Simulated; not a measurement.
```yaml
crystal:
  periodic: [false, false, false]
  atoms:
    - {symbol: F, position_ang: [0.232942, 1.199203, 0.252586]}
    - {symbol: C, position_ang: [-0.151601, 1.046636, -0.453565]}
    - {symbol: C, position_ang: [-0.339572, 0.129898, -0.497788]}
    - {symbol: F, position_ang: [-0.735610, -0.142770, -1.260236]}
    - {symbol: C, position_ang: [-0.226941, -0.486126, 0.196044]}
    - {symbol: F, position_ang: [-0.957611, -0.951916, 0.416795]}
    - {symbol: C, position_ang: [0.586719, -0.726365, 0.617972]}
    - {symbol: F, position_ang: [1.356367, -0.230828, 0.374622]}
    - {symbol: F, position_ang: [0.605980, -1.164975, 1.084212]}
    - {symbol: H, position_ang: [-0.234048, 1.321820, -0.869013]}
basis:
  gaussian: {orbitals: 6-31G, point_charges: [{charge: -1.00, position_ang: [6.713, -0.146, 0.981]}]}
hamiltonian: {xc: {name: CAM-B3LYP}}
output: {forces: true}
```

```sh
$ dft run in.yaml --threads 4 --pin off --events-out ev --progress --plain --max-ram 11315MiB
```

Output, abridged:

```
Functional definition: CAM-B3LYP
926 factors; integrals over basis functions are off by at most 1.2e-4 eV
352 factors; integrals over basis functions are off by at most 1.0e-6 eV
mean field evaluation 1: about -17504.5789 eV, gradient 8.7e1 eV
mean field evaluation 2: about -17512.9601 eV, gradient 6.1e1 eV
mean field evaluation 4: about -17518.6047 eV, gradient 1.8e0 eV
mean field evaluation 8: about -17519.4397 eV, gradient 2.8e-1 eV
mean field evaluation 16: about -17519.4398 eV, gradient 6.9e-5 eV
mean field -17519.43983417 eV, -643.8275388028 hartree, gradient 8.0e-5 eV, S^2 0.000000; 0 other end points of the search recorded, 0 dependent functions left out
reference -17519.43990520 eV, -643.8275414133 hartree; 35, 35 occupied and 48, 48 virtual orbitals, 926 factors
Total energy: -17519.43990520 eV, -643.8275414133 hartree
Atom 0 at     0.232942     1.199203     0.252586 Å, force    81.375584    58.611303   147.064363 eV/Å
Atom 1 at    -0.151601     1.046636    -0.453565 Å, force   -26.573056   -44.356929     4.816173 eV/Å
Atom 2 at    -0.339572     0.129898    -0.497788 Å, force     8.554302     8.616454    -4.632223 eV/Å
Atom 3 at    -0.735610    -0.142770    -1.260236 Å, force   -49.961802   -37.739408   -93.261507 eV/Å
Atom 4 at    -0.226941    -0.486126     0.196044 Å, force    22.833284    16.142893    -2.232780 eV/Å
Atom 5 at    -0.957611    -0.951916     0.416795 Å, force   -95.865198   -61.543020    29.612533 eV/Å
Atom 6 at     0.586719    -0.726365     0.617972 Å, force    -7.669609   266.238564  -285.528197 eV/Å
Atom 7 at     1.356367    -0.230828     0.374622 Å, force    73.693210    44.017553   -24.796605 eV/Å
Atom 8 at     0.605980    -1.164975     1.084212 Å, force    19.566883  -339.336051   358.544520 eV/Å
Atom 9 at    -0.234048     1.321820    -0.869013 Å, force   -25.925393    89.374249  -129.603642 eV/Å
Dipole moment:     0.419418    -0.333539     0.506609 e Å
```

In this input the geometry is squeezed to about two thirds of its size. The run converged. The result belongs to that input, not to the molecule as meant.
